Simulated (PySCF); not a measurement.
A ladder of Hamiltonians for Pa⁸⁹⁺ (protactinium, charge +89)

Occupied: 1s1/2. Hartree-Fock calculated with PySCF 2.14 in an even-tempered Gaussian basis (18 s from 30 bohr⁻², ratio 2.3; 16 p from 36 bohr⁻², ratio 2.3), Gaussian nucleus throughout. NR is non-relativistic, sf-X2C the spin-free one-electron X2C Hamiltonian, X2C adds the bare one-electron spin-orbit term, X2C-SNSO screens it by Boettger's factors, DC is four-component Dirac-Coulomb, and the Gaunt and Breit terms are added at first order (total energies over the DC spinors, levels after relaxing the spinors in that mean field). QED terms are absent. Levels marked empty are virtual spinors of this ion.

| level (eV) | NR | sf-X2C | X2C | X2C-SNSO |
| --- | --- | --- | --- | --- |
| 1s1/2 | -111111.6 | -126698.6 | -126698.6 | -126698.6 |
| 2s1/2 (empty) | -27186.9 | -32027.4 | -32027.4 | -32027.4 |
| 2p1/2 (empty) | -27016.7 | -28790.5 | -31815.1 | -31771.3 |
| 2p3/2 (empty) | -27016.7 | -28790.5 | -27736.1 | -27746.6 |
| 3s1/2 (empty) | -12040.2 | -13705.8 | -13705.8 | -13705.8 |

Q: Where do the four-component calculations put these levels?

A: 1s1/2: DC -126870.4, DC+Gaunt -126555.0, DC+Breit -126555.0; 2s1/2 (empty): DC -32049.8, DC+Gaunt -32012.2, DC+Breit -32016.9; 2p1/2 (empty): DC -31767.0, DC+Gaunt -31689.1, DC+Breit -31698.9; 2p3/2 (empty): DC -27758.4, DC+Gaunt -27724.4, DC+Breit -27734.3; 3s1/2 (empty): DC -13712.2, DC+Gaunt -13701.8, DC+Breit -13703.2 (eV).

| Hamiltonian | E (hartree) | E − E(DC) (hartree) | CPU seconds |
| --- | --- | --- | --- |
| NR | -8223.1987 | 1171.0990 | 0.62 |
| sf-X2C | -9387.9419 | 6.3558 | 0.39 |
| X2C | -9387.9419 | 6.3558 | 0.39 |
| X2C-SNSO | -9387.9419 | 6.3558 | 0.38 |
| DC | -9394.2977 | 0.0000 | 7.2 |
| DC+Gaunt | -9382.6336 | 11.6641 | 12 |
| DC+Breit | -9382.6336 | 11.6641 | 110 |

Weight of the small component: 1s1/2 0.125, 2s1/2 0.0314, 2p1/2 0.0313, 2p3/2 0.0273, 3s1/2 0.0134.

Koopmans' value for the highest occupied level at DC+Breit: 126555.0 eV, against an ionisation energy of 126304.8 ± 0.7 eV (theoretical estimate listed by NIST; NIST Atomic Spectra Database, ionization energies); the former lacks relaxation, correlation, QED and recoil.

The whole ladder took 130 s of wall time on 1 thread of Neoverse-N1 (shared host), launched as `OMP_NUM_THREADS=1 python relrun2.py TASK.json OUT` (a driver that calls PySCF for each Hamiltonian).
